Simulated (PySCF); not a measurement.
The vertical singlet excitations below were computed for one of the candidates. Computed with PySCF, TDDFT CAM-B3LYP/def2-SVPD, vertical, gas phase, core orbitals frozen in the response. Geometries: GFN2-xTB, one conformer each.

```
state  ν̃ (cm⁻¹)       f     main configurations (H = HOMO, L = LUMO)
   S1      58290   0.042                       H→L (72%), H-1→L (10%)
   S2      59720   0.018                     H→L+2 (72%), H→L+1 (15%)
   S3      62190   0.052                       H-1→L (66%), H→L (19%)
   S4      64340   0.041                     H→L+1 (67%), H→L+2 (10%)
   S5      64610  0.0054    H-1→L+2 (58%), H-1→L+1 (13%), H-2→L (11%)
   S6      66100   0.281                                  H→L+3 (61%)
   S7      66990   0.029                                  H-2→L (67%)
   S8      69060   0.109  H-1→L+1 (45%), H-1→L+3 (19%), H-1→L+2 (15%)
```

Orbital energies (eV): HOMO-3 -10.91, HOMO-2 -10.59, HOMO-1 -9.94, HOMO -9.48, LUMO 0.96, LUMO+1 1.21, LUMO+2 1.35.

Question: Which candidate is it?
A. `C(=C/CC)/F`
B. `FCC1CC1`
C. `CCC[SiH2][SiH3]`

Answer: C. Its S1 lies at 7.23 eV; the nearest of the others has S1 at 6.92 eV. S1 is HOMO→LUMO (72%), HOMO-1→LUMO (10%). Löwdin shares by element: HOMO silicon 49%, carbon 22% or more, hydrogen 5% or more (atoms not listed hold the other 24%); LUMO silicon 45%, carbon 8% or more, hydrogen 8% or more (atoms not listed hold the other 38%). At the same level the other candidates give, for their lowest levels:
- `FCC1CC1`: 8.35 eV (f 0.010); 8.52 eV (f 0.003); 8.70 eV (f 0.011); 8.83 eV (f 0.048); 8.93 eV (f 0.006); T1 8.18 eV; HOMO -9.93, LUMO 1.51 eV
- `CC/C=C\F`: 6.92 eV (f 0.027); 7.52 eV (f 0.401); 7.84 eV (f 0.039); 8.10 eV (f 0.004); 8.55 eV (f 0.024); T1 4.51 eV; HOMO -8.70, LUMO 1.31 eV

The values belong to the conformer `[CH3:1][CH2:2][CH2:3][SiH2:4][SiH3:5]`: C1–C2–C3–Si4 178°, C2–C3–Si4–Si5 58°.
Triplets come from the Tamm–Dancoff approximation.

Time and hardware: 3 timed runs behind this (TDDFT CAM-B3LYP/def2-SVPD; inputs of 12 to 17 atoms) took 19 to 66 s of wall time each, on one thread (processor not recorded).
